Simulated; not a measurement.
Results of a calculation; reference values are marked as such.
Species: Ce VII. Configuration: [Kr] 4d10 5s2 5p4 (the NIST ground configuration). Code: a radial shooting solver on a logarithmic mesh with Libxc functionals. Model: Dirac Kohn-Sham, LDA (Slater exchange, Perdew-Wang correlation), spin-unpolarised, spherical densities, finite nucleus; open shells fill j = l - 1/2 first; Fermi nuclear charge, rms radius 4.8771 fm.

Normalised radial functions P(r) = r R(r) (large component), r in bohr:

| r | 4d5/2 | 5s1/2 |
|---|---|---|
| 0.00186 | 0.0000 | 0.0634 |
| 0.002309 | 0.0000 | 0.0749 |
| 0.002888 | 0.0001 | 0.0883 |
| 0.003585 | 0.0002 | 0.1026 |
| 0.004449 | 0.0003 | 0.1177 |
| 0.005566 | 0.0005 | 0.1335 |
| 0.006908 | 0.0010 | 0.1477 |
| 0.008642 | 0.0019 | 0.1592 |
| 0.01073 | 0.0034 | 0.1646 |
| 0.01331 | 0.0062 | 0.1610 |
| 0.01665 | 0.0114 | 0.1435 |
| 0.02067 | 0.0201 | 0.1092 |
| 0.02586 | 0.0355 | 0.0526 |
| 0.03209 | 0.0601 | -0.0218 |
| 0.03983 | 0.0992 | -0.1092 |
| 0.04983 | 0.1613 | -0.1976 |
| 0.06185 | 0.2476 | -0.2556 |
| 0.07737 | 0.3664 | -0.2551 |
| 0.09603 | 0.5022 | -0.1710 |
| 0.1192 | 0.6364 | -0.0046 |
| 0.1491 | 0.7285 | 0.2090 |
| 0.1851 | 0.7119 | 0.3634 |
| 0.2315 | 0.5245 | 0.3589 |
| 0.2873 | 0.1584 | 0.1438 |
| 0.3566 | -0.3413 | -0.2095 |
| 0.4461 | -0.8660 | -0.5171 |
| 0.5537 | -1.2119 | -0.5356 |
| 0.6872 | -1.2873 | -0.2003 |
| 0.8597 | -1.0889 | 0.3685 |
| 1.067 | -0.7508 | 0.8427 |
| 1.335 | -0.4059 | 1.0165 |
| 1.657 | -0.1745 | 0.8522 |
| 2.056 | -0.0559 | 0.5246 |
| 2.573 | -0.0117 | 0.2244 |
| 3.193 | -0.0017 | 0.0674 |
| 3.994 | -0.0001 | 0.0121 |
| 4.957 | 0.0000 | 0.0013 |

4d5/2: eigenvalue -184.42 eV, 1 radial node at r = 0.309 bohr, <r> = 0.738 bohr, 90 % of the charge inside 1.11 bohr. 5s1/2: eigenvalue -107.14 eV, 4 radial nodes at r = 0.0303, 0.120, 0.315, 0.747 bohr, <r> = 1.41 bohr, 90 % of the charge inside 2.00 bohr.

Time and hardware: the run behind this needed 0.24 s of wall time on one thread (processor not recorded).
